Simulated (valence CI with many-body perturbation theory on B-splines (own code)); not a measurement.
The numbers below are computed, except where a source is named.
**Mc LI: what the settings do**

Level of theory: valence CI with perturbative core correlation (CI+MBPT): five valence electrons over a frozen Dirac-Fock core [Kr] 4d10 4f14, a basis of 6 s, 6 p, 5 d, 3 f, 1 g functions for each j, with the one-electron correlation potential Σ1, the two-electron term Σ2, the three-electron term Σ3, Breit, model QED; selected CI, second order for the rest, scaled by the run's own slope (own B-spline code, finite nucleus).

No measured spectrum was set against this ion. As an estimate, large intervals hold to a few tenths of a per cent, small ones and those within an open d or f shell to about a per cent. The list stops below the first excitations out of the core. The start configuration was taken from a lighter ion of the sequence.

The reference run has the lowest level (5s^2 5p1/2^2 5p3/2) J=3/2 and an ionisation energy of 2198.63 eV. Its largest variational space holds 10000 state functions.

Levels are named by their leading jj configuration (3d3/2^4 stands for four electrons in 3d with j = 3/2), which in mixed levels can hold well under half, so a name can repeat and another be missing.

Changed runs:
A. scale of Σ1 1 → 0.9; shift of the energy in Σ1 (hartree) 0 → -50.417
B. Breit term on → off; scale of Σ2 1 → 0
C. highest l in the core sums 6 → 3; QED terms on → off
D. closed core [Kr] 4d10 4f14 → [Kr] 4d10 4f14 5s1 (bad on purpose)

Excitation energies of the reference run in cm⁻¹, and shifts in cm⁻¹:

| Level | Reference | A | B | C |
| --- | --- | --- | --- | --- |
| (5s^2 5p1/2^2 5d3/2) J=3/2 | 1452150 | -1418 | +1565 | +4193 |
| (5s^2 5p1/2^2 5d5/2) J=5/2 | 1928890 | -2476 | +12015 | +7243 |
| (5s^2 5p1/2 5p3/2^2) J=3/2 | 2560220 | -4484 | +19048 | -1243 |
| (5s^2 5p1/2 5p3/2^2) J=5/2 | 2595810 | -4483 | +20200 | -537 |
| (5s^2 5p1/2 5p3/2^2) J=1/2 | 2648320 | -4496 | +21348 | +544 |
| Ionisation energy (eV) | 2198.63 | -1.14 | +0.54 | +0.06 |

Run D: It gave no result: the perturbation theory needs a core of closed shells. The program said: "the core must hold closed shells only".

Run times: 4 of the runs behind this took 55 to 86 s of wall time each, on one thread of AMD EPYC 7R43 (Zen 3). The hosts were shared, so the times are rough.
